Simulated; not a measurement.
F₄Ge (SMILES [F][Ge]([F])([F])[F]), singlet, geometry from GFN2-xTB. Base run: R2SCAN/STO-3G.

Input for the program:
Input:
```yaml
crystal:
  periodic: [false, false, false]
  atoms:
    - {symbol: F, position_ang: [1.28249365, -1.06843622, -0.11172530]}
    - {symbol: Ge, position_ang: [-0.00000000, -0.00000000, -0.00000000]}
    - {symbol: F, position_ang: [0.58041552, 1.56903814, 0.00809899]}
    - {symbol: F, position_ang: [-1.01772117, -0.21135552, -1.31087792]}
    - {symbol: F, position_ang: [-0.84518800, -0.28924641, 1.41450423]}
basis:
  gaussian:
    orbitals: STO-3G
hamiltonian:
  xc: r2scan
```

Variants of this job, named by their change:

| change | ΔE vs base (eV) | <S^2> | outcome |
|---|---|---|---|
| base | 0.00 | 0.000 | converged |
| charge = 1; multiplicity = 4 | 15.00 | 3.755 | converged |
| charge = -1; multiplicity = 2 | 8.00 | 0.752 | converged |
| charge = 0; multiplicity = 3 | 6.67 | 2.003 | converged |
| charge = 1; multiplicity = 2 | 8.21 | 0.756 | converged |
| charge = 0; multiplicity = 3; reference = restricted open-shell | 6.69 | 2.000 | converged |
| charge = 2; multiplicity = 1 | 26.83 | 0.000 | converged |
| reference = unrestricted | 0.00 | 0.000 | converged |
| charge = 1; multiplicity = 4; reference = restricted open-shell | - | - | cut at the time limit |

All states are at the same geometry, so the differences are vertical. Another spin state of an ion may lie lower. Anions depend strongly on diffuse functions, and one that lies above the neutral species isn't bound at this level. A row whose <S^2> is well above S(S+1) is a mixture of spin states.
